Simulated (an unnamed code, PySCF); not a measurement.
Reaction 2 R1 → P1, each structure at its B3LYP-D3(BJ)/def2-TZVP stationary point, reached from a drawn start (curvature not checked).
R1, CH4 (SMILES C) (charge 0, multiplicity 1):
```xyz
5

C      0.0000     0.0000     0.0000
H      0.6289     0.6289     0.6289
H     -0.6289    -0.6289     0.6289
H      0.6289    -0.6289    -0.6289
H     -0.6289     0.6289    -0.6289
```
P1, C2H8 (SMILES C.C) (charge 0, multiplicity 1):
```xyz
10

C      0.00000     0.00043    -2.35086
H      0.00146     0.00219    -1.26182
H      0.99145    -0.26655    -2.71434
H     -0.26575     0.99209    -2.71468
H     -0.72716    -0.72601    -2.71128
C      0.00000    -0.00043     2.35086
H      0.00146    -0.00219     1.26182
H      0.99145     0.26655     2.71434
H     -0.26575    -0.99209     2.71468
H     -0.72716     0.72601     2.71128
```

P less R. No zero-point or thermal terms. One arrangement of each flexible species, with no search for the lowest. No counterpoise correction.

Cores are frozen in the correlated methods.

Programs: unnamed code (Gaussian basis) for Hartree–Fock, density functionals and correlated methods; PySCF for M06-2X and the D3/D4 terms. All values are computed, each at the level named.

Question: Give the reaction energy at the level revPBE-D4/def2-TZVPPD.

Answer: -1 kJ/mol

Question: Predict the reaction energy from M06-2X/def2-TZVPPD.

Answer: 0 kJ/mol

Question: Predict the reaction energy from B2PLYP-D4/def2-TZVPPD.

Answer: -1 kJ/mol

The unnamed code is a first-principles code.
